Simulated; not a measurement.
Sc+, configuration [Ne] 3s2 3p4 3d1 4s1 4p2 (not the ground configuration). Calculated with a radial shooting solver on a logarithmic mesh with Libxc functionals: non-relativistic Kohn-Sham, PBE, spin-polarised, spherical densities, point nucleus; open shells are filled with parallel spins first.

Normalised radial functions P(r) = r R(r), r in bohr:

```
   r/bohr * 3d up, o 4p up (the largest magnitude, 0.885, reaches the edge; | marks zero, & curves that meet)
 0.009646                             &
  0.01474                             &
  0.02234                             &
  0.03387                             *o
  0.05134                             * o
  0.07846                             |* o
   0.1189                             |*   o
   0.1803                             |   * o
   0.2755                             |   o   *
   0.4176                           o |              *
    0.633                     o       |                      *
   0.9596                     o       |                          *
    1.466                             |  o                  *
    2.223                             |           *   o
     3.37                             |   *             o
    5.149                             *       o
    7.805                             * o
    11.83                             &
```

3d up: eigenvalue -24.401 eV, 0 radial nodes, <r> = 1.27 bohr, 90 % of the charge inside 2.08 bohr. 4p up: eigenvalue -10.395 eV, 2 radial nodes at r = 0.380, 1.35 bohr, <r> = 3.26 bohr, 90 % of the charge inside 4.76 bohr.

Run time: the calculation behind this took 0.12 s of wall time on one thread (processor not recorded).
